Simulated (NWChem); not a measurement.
InH$_{3}$OF$_{2}$; SMILES of its parts O.[F][InH][F]

```xyz
7

In    -0.4485    -0.1689     0.0000
H     -1.7340    -1.2846     0.0000
F      0.2924     0.8434     1.5709
F      0.2924     0.8434    -1.5709
O      1.8311    -0.6851     0.0000
H      1.9003    -0.0696     0.7751
H      1.9003    -0.0696    -0.7751
```
Atoms are numbered in this order, from 1.

Program: NWChem. Coordinates come from a PBE-D3(BJ)/def2-SVP optimisation. def2 effective core potentials on In; no spin-orbit coupling. Vertical excitations in the gas phase.

### Question
Predict the results for CAM-B3LYP/def2-SVP, TDA. Quantities: lowest excitation, singlet (eV); lowest state with f > 0.02, singlet (eV); orbital gap (eV).

### Answer
| Quantity | Value |
|---|---|
| lowest excitation, singlet (eV) | 7.17 |
| lowest state with f > 0.02, singlet (eV) | 7.23 |
| orbital gap (eV) | 10.75 |
